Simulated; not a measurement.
Program: an electronic-structure code. Geometries: PBE0-D4/def2-TZVP. ΔE: electronic, gas phase. CCSD(T)/CBS adds triple-zeta CCSD(T) − MP2 to the extrapolated MP2 energy (def2 sets, frozen cores). This one scheme is used for every species. DFT in def2-TZVPP. HSE06 is defined as in plane-wave codes. For Br outer-core shells are correlated without core-valence functions, which leaves a few kJ/mol of doubt a bond. Scalar relativity is left out up to krypton.

`C[Si](F)(Cl)Br` + HBr → `F[Si](Cl)(Br)Br` + CH₄  (ligand exchange at the Si–C bond)

Is it downhill or uphill in electronic energy at CCSD(T)/CBS, and by how much? (Best estimate.)

Computed: Downhill: ΔE = -0.77 eV.

What do these levels give: PBE-D4, B97M-V, PBE-QIDH, PBE, BLYP, r2SCANh, HSE06, CAM-B3LYP, LC-ωPBE, CCSD/def2-SVP, MP2/def2-QZVPP, SCS-MP2/def2-QZVPP? (An estimate is asked.)

Computed: PBE-D4 -0.76, B97M-V -0.77, PBE-QIDH -0.77, PBE -0.75, BLYP -0.74, r2SCANh -0.77, HSE06 -0.75, CAM-B3LYP -0.71, LC-ωPBE -0.71, CCSD/def2-SVP -0.67, MP2/def2-QZVPP -0.82, SCS-MP2/def2-QZVPP -0.79 eV.

Largest T1 diagnostic among the species: 0.009.

Leaving LDA and LC-ωPBE aside and taking each functional with its dispersion term where it has one, the values, not all of them listed here, spread over 0.07 eV, from BHLYP-D4 to CAM-B3LYP-D4. LDA lies +0.06 eV from PBE without D4. At CCSD(T), def2-SVP lies +0.09 eV from the extrapolated value and def2-TZVPP +0.06 eV.

Wall times of runs on species here (2 to 8 atoms): LC-wPBE/def2-TZVPP single point, 0.55 s on 2 threads; CCSD(T)/def2-TZVPP single point (4 runs), 0.55 s to 3.4 min each on 2 to 4 threads. They ran on AMD EPYC 7R13 or Arm Neoverse V1 (where recorded). Some hosts were shared, so the times are rough. The program was a development build.
